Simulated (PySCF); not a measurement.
C₂H₉FSi₂, SMILES C[SiH2][Si@H](C)F.

The structure is a stationary point at PBE0-D3(BJ)/def2-SVP. The structure was generated by enumeration; whether it is a known compound was not checked. The values are those of a single conformer.

Two levels are set side by side: TDDFT-PBE/def2-SVPD (PySCF) and TDDFT-ωB97X/def2-SVPD (PySCF). Vertical, same geometry. The lowest singlet is HOMO→LUMO 97 % with PBE and HOMO→LUMO 88 % with the other functional; states are paired by order. Differences are taken from unrounded values.

```
quantity                               TDDFT-ωB97X  TDDFT-PBE  TDDFT-PBE minus TDDFT-ωB97X
-------------------------------------  -----------  ---------  ---------------------------
lowest singlet excitation (eV)                6.54       5.80                        -0.74
lowest triplet excitation (TDA) (eV)          5.78       5.17                        -0.61
first bright state (f over 0.05) (eV)         7.40       7.32                        -0.08
its oscillator strength                       0.06       0.06                         0.00
```

A lower first singlet is the usual sign of a functional without exact exchange. Differences between two approximate levels are no errors against the true value.

Rough cost on one machine, each run with all the roots and properties that it gave: TDDFT-ωB97X against TDDFT-PBE about 10 times.
